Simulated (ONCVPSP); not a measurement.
# gallium (Ga) ONCV: all-electron and pseudo phase curves

```json
{
  "Element": "Ga",
  "Generator": "ONCVPSP 4.0.1",
  "Type": "optimised norm-conserving Vanderbilt (ONCV)",
  "Functional": "PBE",
  "Relativity": "scalar-relativistic",
  "Frozen core": "[Ar]",
  "Valence charge": "13",
  "Reference configuration": "3d10 4s2 4p1",
  "Partial waves": "4s: rc 2.10 bohr, ncon 5, nbas 8, qcut 3.8 1/bohr, 1 projector; 4p: rc 2.40 bohr, ncon 3, nbas 6, qcut 3.6 1/bohr, 3 projectors, debl 3.4 Ha; 3d: rc 0.95 bohr, ncon 4, nbas 9, qcut 16.4 1/bohr, 2 projectors, debl 3.5 Ha",
  "Local potential": "polynomial inside 0.60 bohr (lpopt 5, dvloc0 6 Ha)",
  "Core correction": "polynomial model core, fcfact 0.3"
}
```

The phase is arctan(r·R′/R) of the radial function R(r), unwrapped; energies in Ha, scanned from -2 to 5 Ha. A pole is an energy at which the radial function vanishes at the test radius. The pseudo phase is shifted by a multiple of π to meet the all-electron one at the reference energy, and phase errors are pseudo minus all-electron; the curves can meet again beyond the range given. Levels narrower than the energy grid can be missing from the lists of poles.

Question: For each channel, where are the poles, and over which energies does the pseudopotential scatter like the atom?

Answer:

```tsv
channel	radius (bohr)	reference energy (Ha)	poles, all-electron	poles, pseudo	unbroken range about the reference energy with phases within 0.05 rad	phase error 1 Ha above the reference energy (rad)
s	2.13	-0.33	0.96	0.88, 3.54	below 1.4	-0.011
p	2.44	-0.09	0.99	0.98, 4.76	below 4.8	-0.001
d	0.97	-0.70	1.33	1.33	the whole range	+0.000
```

Note: ghosts flagged at negative energy: s at -370.3 eV; GHOST(+) flagged for p at 130.1 eV. A true bound ghost makes a file unfit for plane-wave use.

Phases in the d channel:

| E (Ha) | all-electron | pseudo |
| --- | --- | --- |
| -1.98 | -0.229 | -0.229 |
| -1.62 | -0.545 | -0.545 |
| -1.26 | -0.815 | -0.815 |
| -0.90 | -1.022 | -1.022 |
| -0.54 | -1.176 | -1.176 |
| -0.18 | -1.291 | -1.291 |
| 0.18 | -1.380 | -1.380 |
| 0.54 | -1.452 | -1.452 |
| 0.90 | -1.511 | -1.511 |
| 1.26 | -1.562 | -1.562 |
| 1.62 | -1.607 | -1.607 |
| 1.98 | -1.648 | -1.648 |
| 2.34 | -1.687 | -1.687 |
| 2.70 | -1.724 | -1.724 |
| 3.06 | -1.762 | -1.762 |
| 3.42 | -1.800 | -1.800 |
| 3.78 | -1.841 | -1.841 |
| 4.14 | -1.885 | -1.884 |
| 4.50 | -1.933 | -1.933 |
| 4.86 | -1.988 | -1.987 |

Time and hardware: the ONCVPSP run behind this took 4 s of wall time on one thread (processor not recorded).
